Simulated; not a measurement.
Species: Hs3+. Configuration: [Rn] 5f14 6d4 7s1.

All-electron calculation, Dirac Kohn-Sham, LDA (Slater exchange, Perdew-Wang correlation), spin-unpolarised, spherical densities, finite nucleus; open shells fill j = l - 1/2 first; Fermi nuclear charge, rms radius 5.97 fm (estimated from 0.836 A^(1/3) + 0.57 fm). Program: a radial shooting solver on a logarithmic mesh with Libxc functionals.

Energy parts (hartree):
part                        energy
total                  -42838.7673
kinetic                 58786.5287
electron-nucleus      -116358.1644
Hartree                 15363.9088
exchange-correlation     -631.0405

Orbitals (lengths in bohr, moments of r in powers of bohr; <r^-3> diverges for s and p1/2):
orbital,occ.,eigenvalue (hartree),<r^4>,<r^-3>,<r>,small-component weight
1s1/2,2,-6371.646,7.890e-08,-,0.01053,1.87e-01
2s1/2,2,-1272.638,9.712e-06,-,0.04322,4.58e-02
2p1/2,2,-1238.135,5.163e-06,-,0.03388,4.64e-02
2p3/2,4,-913.9190,0.00001386,64320,0.04655,3.59e-02
3s1/2,2,-338.0119,0.0003478,-,0.1139,1.60e-02
3p1/2,2,-321.2660,0.0002828,-,0.1057,1.61e-02
3p3/2,4,-243.5497,0.0005765,17160,0.1283,1.30e-02
3d3/2,4,-217.1271,0.0003496,3104,0.1095,1.29e-02
3d5/2,6,-203.2290,0.0004209,2132,0.1158,1.22e-02
4s1/2,2,-95.06506,0.006598,-,0.2448,6.18e-03
4p1/2,2,-86.97627,0.006405,-,0.2405,6.11e-03
4p3/2,4,-65.16066,0.01189,4936,0.2824,4.91e-03
4d3/2,4,-52.46902,0.01143,867.5,0.2743,4.68e-03
4d5/2,6,-48.81004,0.01332,575.3,0.2857,4.43e-03
4f5/2,6,-32.09916,0.01130,154.5,0.2655,4.08e-03
4f7/2,8,-31.03946,0.01213,140.9,0.2709,3.97e-03
5s1/2,2,-24.41317,0.09890,-,0.4879,2.29e-03
5p1/2,2,-20.87519,0.1096,-,0.4976,2.18e-03
5p3/2,4,-14.79451,0.2052,1366,0.5824,1.70e-03
5d3/2,4,-9.62460,0.2854,213.1,0.6224,1.46e-03
5d5/2,6,-8.74751,0.3381,138.1,0.6491,1.36e-03
5f5/2,6,-2.78507,0.9548,25.16,0.7923,9.14e-04
5f7/2,8,-2.61930,1.067,22.41,0.8127,8.75e-04
6s1/2,2,-4.95750,1.952,-,1.027,6.26e-04
6p1/2,2,-3.76340,2.740,-,1.108,5.35e-04
6p3/2,4,-2.62435,6.028,239.2,1.347,3.64e-04
6d3/2,4,-1.29580,19.75,22.81,1.764,2.05e-04
6d5/2,0,-1.20480,24.47,14.11,1.863,1.82e-04
7s1/2,1,-1.22704,56.35,-,2.387,1.20e-04

The highest occupied level is 7s1/2 at -33.390 eV. Summed over all electrons, <r^2> = 54.61 bohr^2, which gives a Langevin (diamagnetic) susceptibility term of -43.2 x 10^-6 cm^3/mol. The electron density at the nucleus is 2.448e+07 e/bohr^3.

The calculation behind this took 0.19 s (wall time) on one thread (processor not recorded).
